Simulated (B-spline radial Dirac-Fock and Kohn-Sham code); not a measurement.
Pu: non-radiative channels of the 3p1/2 vacancy

System: the free plutonium atom, configuration [Rn] 5f5 7s2 7p1 (an excited configuration).

The run's input, task.json:

```json
{"items": [{
  "Z": 94,
  "q": 0,
  "cfg": [[1, 0, 2], [2, 0, 2], [2, 1, 6], [3, 0, 2], [3, 1, 6], [3, 2, 10], [4, 0, 2], [4, 1, 6], [4, 2, 10], [4, 3, 14], [5, 0, 2], [5, 1, 6], [5, 2, 10], [5, 3, 5], [6, 0, 2], [6, 1, 6], [7, 0, 2], [7, 1, 1]],
  "A": 244,
  "rrms": 5.8948,
  "do": ["binding", "quiet", "decay"],
  "holes": ["K", "L1", "L2", "L3", "M1", "M2", "M3", "M4", "M5", "N1", "N2", "N3", "N4", "N5", "N6", "N7"]
}]}
```

Launch: `python xray_run.py task.json out`

Calculated with a radial B-spline solver, using independent-particle radiative and Coulomb Auger rates from relativistic LDA hole-state orbitals, with Dirac-Fock energies. Kinetic energies are configuration averages from the vacuum level; the two-hole energies are estimated from single-hole states.

| transition | kinetic energy (eV) | width (meV) | share (%) |
| --- | --- | --- | --- |
| M2-M3N4 | 75.38 | 113 | 0.8 |
| M2-M3N5 | 124.8 | 277 | 1.8 |
| M2-M4N2 | 131.8 | 839 | 5.6 |
| M2-M5N1 | 152.4 | 121 | 0.8 |
| M2-M5N2 | 325.9 | 940 | 6.3 |
| M2-M4N3 | 397.8 | 542 | 3.6 |
| M2-M3N6 | 489.9 | 480 | 3.2 |
| M2-M3N7 | 503.6 | 387 | 2.6 |
| M2-M4N4 | 675.8 | 277 | 1.8 |
| M2-M4N5 | 723.0 | 457 | 3.0 |
| M2-M4N6 | 1091.6 | 2670 | 17.8 |
| M2-M4N7 | 1102.3 | 4220 | 28.1 |
| M2-M4O1 | 1191.4 | 204 | 1.4 |
| M2-M4O2 | 1263.0 | 168 | 1.1 |
| M2-M5N6 | 1284.0 | 146 | 1.0 |
| M2-M4O3 | 1327.8 | 123 | 0.8 |
| M2-M5O2 | 1457.6 | 142 | 0.9 |
| M2-M4O7 | 1559.1 | 119 | 0.8 |
| M2-N2N3 | 2988.2 | 153 | 1.0 |
| M2-N2N4 | 3270.0 | 158 | 1.1 |
| M2-N2N5 | 3312.5 | 245 | 1.6 |
| M2-N2N6 | 3680.0 | 103 | 0.7 |
| M2-N2N7 | 3690.5 | 166 | 1.1 |
| M2-N6N7 | 4645.3 | 174 | 1.2 |

Coster-Kronig rates are the weakest part of this model and often come out 1.5 to 2.5 times too large. The listed channels hold 88 % of the non-radiative rate. Summed by principal shells, of 15.0 eV in all: MMN 78.1 %, MNN 9.0 %, MMO 8.8 %, MNO 2.5 %, MMP 1.0 %, MNP 0.3 %.
